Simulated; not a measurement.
Reactions of C$_{3}$H$_{7}$NSi (`C=C[SiH2]C=N`).

Gas-phase electronic energies from the program, PBE0-D4/def2-TZVP geometries. CCSD(T)/CBS is the MP2 limit (def2-TZVPP, def2-QZVPP) plus CCSD(T) − MP2 in def2-TZVPP, frozen cores. This one scheme is used for every species. Elements past krypton have def2 core potentials. For Sn outer-core shells are correlated without core-valence functions, which leaves a few kJ/mol of doubt a bond. One conformer a species, not always the lowest.

(1) Order these by ΔE at CCSD(T)/CBS, lowest first. (Estimate.)
A. `C=C[SiH2]C=N` + `OBN[SiH2]O` → `C=C[SiH2]N[SiH2]O` + `N=CBO`
B. `C=C[SiH2]C=N` + `N[SiH3]` → `C=C[SiH2]N` + `N=C[SiH3]`
C. `C=C[SiH2]C=N` + `[BH2][SnH2][CH3]` → `B[SiH2]C=N` + `C=[CH][SnH2][CH3]`
D. `C=C[SiH2]C=N` + `NCC1BC1` → `N=C[SiH2]N` + `C=CCC1BC1`
E. `C=C[SiH2]C=N` + `N[SiH2]S[SiH3]` → `N=C[SiH2][SiH2]N` + `C=CS[SiH3]`
F. `C=C[SiH2]C=N` + `OC(F)(F)F` → `N=C[SiH2]F` + `C=CC(O)(F)F`
G. `C=C[SiH2]C=N` + `O[Si](Cl)(Cl)Cl` → `C=CO[Si](Cl)(Cl)Cl` + `N=C[SiH3]`
H. `C=C[SiH2]C=N` + `[AlH3]` → `C=C[SiH2][AlH2]` + `C=N`

Largest T1 diagnostic: 0.014, for `N=CBO`.

## Answers

(1) F (-148.9 kJ/mol), D (-91.3 kJ/mol), H (-13.6 kJ/mol), B (-2.9 kJ/mol), A (+15.4 kJ/mol), C (+23.5 kJ/mol), G (+71.1 kJ/mol), E (+110.2 kJ/mol).

Wall-clock times of runs on species here: PBE0-D4/def2-TZVP vibrational analysis (16 runs), 6 s to 5.3 min each. They ran on 2 to 4 threads of various AMD EPYC, Arm Neoverse and Intel Xeon processors (where recorded). Some shared hosts; development build.
